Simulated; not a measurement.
Species: Fm4+. Configuration: [Rn] 5f10. All-electron calculation, scalar-relativistic Kohn-Sham, LB94 model potential, spin-polarised, spherical densities, finite nucleus; open shells are filled with parallel spins first (spin-orbit coupling, left out, can overturn this in heavy ions); Fermi nuclear charge, rms radius 5.89 fm (estimated from 0.836 A^(1/3) + 0.57 fm). Program: a radial shooting solver on a logarithmic mesh with Libxc functionals.

Radial electron density D(r) = 4 pi r^2 rho(r):

```
   r/bohr * D(r) (the largest magnitude, 201, reaches the edge; | marks zero)
0.0009116 |        *
 0.001061 |         *
 0.001235 |           *
 0.001438 |             *
 0.001674 |                *
 0.001949 |                   *
 0.002251 |                     *
 0.002621 |                         *
 0.003051 |                            *
 0.003552 |                               *
 0.004135 |                                  *
 0.004814 |                                     *
 0.005559 |                                      *
 0.006472 |                                        *
 0.007534 |                                        *
 0.008771 |                                       *
  0.01021 |                                      *
  0.01189 |                                    *
  0.01384 |                                   *
  0.01598 |                                  *
  0.01861 |                                    *
  0.02166 |                                        *
  0.02521 |                                             *
  0.02935 |                                                  *
  0.03417 |                                                      *
  0.03947 |                                                      *
  0.04594 |                                                   *
  0.05349 |                                              *
  0.06227 |                                           *
  0.07249 |                                            *
  0.08439 |                                                *
  0.09746 |                                                    *
   0.1135 |                                                    *
   0.1321 |                                               *
   0.1538 |                                      *
    0.179 |                                  *
   0.2084 |                                   *
   0.2407 |                                       *
   0.2802 |                                      *
   0.3262 |                               *
   0.3797 |                     *
   0.4421 |               *
   0.5146 |             *
   0.5991 |             *
   0.6919 |            *
   0.8055 |         *
   0.9377 |       *
    1.092 |     *
    1.271 |   *
    1.479 |  *
    1.709 | *
    1.989 |*
    2.316 *
    2.696 *
    3.138 *
    3.653 *
    4.219 *
    4.912 *
```

D(r) has 4 maxima, at r = 0.00718, 0.0373, 0.106, 0.255 bohr, and minima at 0.0150, 0.0659, 0.185 bohr, inside which lie 1.81, 10.70, 30.38 electrons.

The run behind this needed 0.44 s of wall time on one thread (processor not recorded).
